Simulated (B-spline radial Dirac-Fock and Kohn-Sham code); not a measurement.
The K-LL Auger spectrum of Fr³⁺

System: Fr³⁺, [Xe] 4f14 5d10 6s2 6p4.

Level of theory: Dirac-Fock ΔSCF + Breit + QED; a radial B-spline solver. The two-hole levels come from diagonalising the Coulomb interaction among the jj configurations; intensities are independent-particle Coulomb rates. Kinetic energies are from the vacuum level. Electron correlation is not included. Open outer shells are spectators and are not coupled to the holes. The rates lack the Breit term, which in heavy atoms raises K-L1L1 and K-L1L2. Labels follow the leading weight; the literature often keeps the label of the LS limit.

```tsv
kinetic energy (eV)	J	leading jj holes (weight)	leading LS term (weight)	intensity (%)
63510.8	0	L1L1 (1.00)	¹S0 (1.00)	14.4
64252.5	1	L1L2 (1.00)	³P1 (0.64)	20.3
64303.5	0	L1L2 (1.00)	³P0 (1.00)	3.4
64907.5	0	L2L2 (1.00)	³P0 (0.66)	2.4
67108.0	1	L1L3 (1.00)	¹P1 (0.64)	11.3
67209.1	2	L1L3 (1.00)	³P2 (1.00)	3.1
67840.5	2	L2L3 (1.00)	¹D2 (0.67)	33.5
67871.1	1	L2L3 (1.00)	³P1 (1.00)	0.2
70696.1	0	L3L3 (1.00)	¹S0 (0.66)	1.2
70757.7	2	L3L3 (1.00)	³P2 (0.67)	10.2
```

The strongest line, by its leading LS label ¹D2, lies at 67840.5 eV. The mean weight of the leading component is 1.00 in jj and 0.79 in LS coupling, so jj labels describe these levels better.

Run: 100 s of CPU time on 1 thread of Neoverse-N1 (shared host), peak memory 0.67 GiB.

Values without a named source are computed, but for edge energies of neutral atoms, which are taken from tables.
